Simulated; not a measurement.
Two structures of CH8NOSi, doublet, reached by relaxing down either side of one saddle point (PBE0-D4/def2-TZVP). Energies are electronic, without zero-point energy. Program: an electronic-structure code. Basis: def2-TZVPP and def2-QZVPP. Cores are frozen in the correlated methods; orbitals are unrestricted. Extrapolation: Hartree–Fock as exp(−7.88 √X), correlation as X^−2.97. First:

```xyz
12
angstrom
H -1.2024 -0.0937 0.7688
N -0.6305 -0.2691 1.5848
Si 1.0748 -0.2394 1.4259
O -1.6860 0.1768 -1.3221
C -0.5837 0.4782 -2.0536
H -1.0602 -0.9454 2.1948
H 1.4720 1.0632 0.8243
H 1.6789 -0.3845 2.7758
H 1.6748 -1.2997 0.5552
H 0.0905 1.1812 -1.5427
H -0.0156 -0.4705 -2.1339
H -0.8127 0.8027 -3.0774
```

Second:

```tsv
atom	x (Å)	y (Å)	z (Å)
H1	-1.2025	0.1184	-0.1855
N2	-0.2256	-0.9659	1.1225
Si3	1.2891	-0.2894	1.7008
O4	-1.4991	0.8110	-0.7964
C5	-0.8481	0.6139	-2.0225
H6	-0.5719	-1.7460	1.6829
H7	1.8337	0.6065	0.6570
H8	0.9764	0.4827	2.9354
H9	2.2713	-1.3600	2.0257
H10	0.2467	0.6470	-1.9294
H11	-1.1210	-0.3388	-2.4967
H12	-1.1491	1.4204	-2.6940
```

Problem. Which bonds change from the first to the second?

Solution. SiNH₅ ([NH2][SiH3]) + CH₃O ([CH3][O]) → SiNH₄ ([NH][SiH3]) + CH₄O ([CH3][OH]); bonds formed: H1–O4; bonds broken: H1–N2.

Problem. Give the saddle point's structure and its height above each. (Judge from chemistry; the value comes from the calculation.)

Solution. The calculation gives: 62.2 kJ/mol above the first and 51.3 kJ/mol above the second (CCSD(T) at an estimated basis limit (MP2 extrapolated from triple and quadruple zeta, plus CCSD(T) − MP2 in triple zeta)).
| atom | x (Å) | y (Å) | z (Å) |
| --- | --- | --- | --- |
| H1 | -1.2157 | 0.2200 | 0.2650 |
| N2 | -0.6482 | -0.0736 | 1.3346 |
| Si3 | 1.0905 | -0.2135 | 1.3171 |
| O4 | -1.5375 | 0.0149 | -0.8287 |
| C5 | -0.5345 | 0.3600 | -1.7240 |
| H6 | -1.1174 | -0.9176 | 1.6573 |
| H7 | 1.6666 | 1.1007 | 0.9451 |
| H8 | 1.5297 | -0.5992 | 2.6856 |
| H9 | 1.5875 | -1.2424 | 0.3577 |
| H10 | -0.0655 | 1.3255 | -1.4928 |
| H11 | 0.2452 | -0.4123 | -1.8028 |
| H12 | -1.0006 | 0.4373 | -2.7143 |

T1 diagnostic: at most 0.028. ⟨S²⟩ of the unrestricted Hartree–Fock references: 0.76 to 0.79 (a pure state has 0.75).

Radical steps of this kind take place in plasma deposition and etching.

Labels in which every atom is bracketed show which atoms are joined, not bond orders.

For scale, one of the runs: CCSD(T)/def2-TZVPP, 247 basis functions, launched by `dft run in.yaml --threads 8 --pin off --events-out ev --progress --plain --max-ram 19148MiB`. The run took 92 s on 8 CPU threads of an AMD EPYC 9R45 (shared host), with 14 GiB of host memory at its peak.
